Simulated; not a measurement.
Consider the formal exchange of groups at the Si–S bond: `S[Si](S)(S)S` + `CCCF` → `F[Si](S)(S)S` + `CCCS`.

Computed with an electronic-structure code on PBE0-D4/def2-TZVP structures; ΔE is electronic, products minus reactants. CCSD(T)/CBS adds triple-zeta CCSD(T) − MP2 to the extrapolated MP2 energy (def2 sets, frozen cores). Functionals use def2-TZVPP. B3LYP here is the variant with VWN-RPA as its local correlation; programs differ in this. Each species was taken in one conformer, which may not be the lowest.

`S[Si](S)(S)S`:

Z-matrix (Å, degrees):
```
Si
S 1 2.126
S 1 2.126 2 115.6
S 1 2.126 2 106.5 3 -118.1
S 1 2.126 2 106.5 3 118.0
H 2 1.346 1 94.0 3 65.7
H 3 1.346 1 94.0 2 65.6
H 4 1.346 1 94.0 2 176.3
H 5 1.346 1 94.0 2 52.5
```

`CCCF`:

```xyz
11

C     0.523   -1.152    0.243
C    -0.351   -0.149   -0.492
C    -0.327    1.224    0.129
F     0.954    1.753    0.082
H     1.562   -0.819    0.264
H     0.491   -2.131   -0.239
H     0.191   -1.278    1.278
H    -0.038   -0.066   -1.538
H    -1.393   -0.487   -0.504
H    -0.626    1.189    1.182
H    -0.986    1.915   -0.405
```

`F[Si](S)(S)S`:

Z-matrix (Å, degrees):
```
Si
S 1 2.112
S 1 2.112 2 109.5
F 1 1.595 2 109.4 3 -120.0
S 1 2.112 2 109.5 3 120.1
H 2 1.346 1 93.6 3 171.1
H 3 1.346 1 93.6 2 -68.6
H 5 1.346 1 93.6 2 171.2
```

`CCCS`:

Cartesian coordinates in Å:
```
C 0.984 0.927 0.019
C 0.530 -0.461 0.430
C -0.957 -0.706 0.238
S -1.526 -0.710 -1.484
H 0.426 1.701 0.555
H 0.841 1.089 -1.052
H 2.044 1.074 0.234
H 0.759 -0.621 1.491
H 1.090 -1.217 -0.129
H -1.228 -1.698 0.606
H -1.551 0.016 0.804
H -1.411 0.608 -1.711
```

```
             level  ΔE (kcal/mol)
           PBE0-D4          -22.5
           ωB97M-V          -24.7
             B3LYP          -24.6
     HF/def2-TZVPP          -25.4
    MP2/def2-TZVPP          -26.0
SCS-MP2/def2-TZVPP          -25.9
CCSD(T)/def2-TZVPP          -25.3
      HF/CBS(def2)          -26.1
```

Q: What does CCSD(T)/CBS give? (Best estimate.)

A: the program gave: -25.6 kcal/mol. The listed levels differ from it by 3.1, 0.9, 1.0, 0.2, -0.4, -0.3, 0.3, -0.5 kcal/mol.

Largest T1 diagnostic among the species: 0.012.

The D4 term adds +0.9 kcal/mol with B3LYP and +0.5 kcal/mol with PBE0; it sums over pairs of atoms, weighted by their polarisabilities, and B3LYP, whose exchange is more repulsive, gets the larger term.

CCSD(T)/CBS has its own doubt, a few kJ/mol and more with outer-core shells, so smaller differences from it don't rank the levels.

Wall times of runs on species here (8 to 12 atoms): PBE0-D4/def2-TZVPP single point (4 runs), 1.7 to 7.5 s each; B97M-V/def2-TZVPP single point (3 runs), 4 to 11 s each; wB97M-V/def2-TZVPP single point (4 runs), 4.8 to 16 s each; PBE0-D4/def2-TZVP relaxation (4 runs), 10 to 84 s each; CCSD(T)/def2-TZVPP single point (4 runs), 36 s to 1.8 min each; PBE0-D4/def2-TZVP vibrational analysis (3 runs), 71 s to 3.1 min each. They ran on 4 threads of various Arm Neoverse and Intel Xeon processors (where recorded). Some hosts were shared with other jobs. The program was a development build.
